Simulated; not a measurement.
Sn I, configuration [Kr] 4d10 5s2 5p2.

Method: scalar-relativistic Kohn-Sham, exchange-only r2SCAN, spin-polarised, spherical densities, finite nucleus; open shells are filled with parallel spins first (spin-orbit coupling, left out, can overturn this in heavy ions); meta-GGA in the generalised Kohn-Sham scheme; Fermi nuclear charge, rms radius 4.6519 fm; computed with a radial shooting solver on a logarithmic mesh with Libxc functionals.

Energy parts (hartree):
part                    energy
total              -6175.26108
kinetic             6449.89357
electron-nucleus  -14937.22180
Hartree             2474.74632
exchange            -162.67918

Orbitals (lengths in bohr, moments of r in powers of bohr; <r^-3> diverges for s and p1/2):
orbital	occ.	eigenvalue (hartree)	<r^-3>	<r^2>
1s up	1	-1068.210	-	0.001143
1s down	1	-1068.208	-	0.001143
2s down	1	-161.8249	-	0.01856
2s up	1	-161.8246	-	0.01856
2p up	3	-145.1510	4697	0.01467
2p down	3	-145.1503	4697	0.01467
3s up	1	-31.44493	-	0.1310
3s down	1	-31.44415	-	0.1310
3p up	3	-25.95003	873.5	0.1319
3p down	3	-25.94897	873.5	0.1319
3d up	5	-17.50675	119.5	0.1175
3d down	5	-17.50581	119.5	0.1175
4s up	1	-5.03747	-	0.7625
4s down	1	-5.03532	-	0.7628
4p up	3	-3.36685	154.0	0.8998
4p down	3	-3.36509	153.9	0.8992
4d up	5	-0.94030	14.45	1.451
4d down	5	-0.93420	14.59	1.417
5s up	1	-0.39717	-	7.089
5s down	1	-0.31978	-	6.625
5p up	2	-0.14249	8.597	12.18
5p down	0	-0.04328	10.41	10.70

The highest occupied level is 5p up at -3.877 eV. For comparison, the ionisation energy in NIST's Atomic Spectra Database is 7.344 eV (measured). In exact Kohn-Sham theory the highest level is minus the ionisation energy, but local and semilocal functionals leave it too shallow, through self-interaction and a potential that decays too fast; potentials with the right tail come closer. The electron density at the nucleus is 1.965e+05 e/bohr^3 (large components only). Summed over all electrons, <r^2> = 61.70 bohr^2, which gives a Langevin (diamagnetic) susceptibility term of -48.9 x 10^-6 cm^3/mol. The density falls to 0.001 e/bohr^3 at r = 4.76 bohr. Spin moment in Bohr magnetons: 2. The spin density at the nucleus is -4.001 e/bohr^3 (1s -0.211, 2s 0.099, 3s 0.092, 4s 0.378, 5s -4.359).

Cost: the run behind this took 0.24 s (wall time) on one thread (processor not recorded).
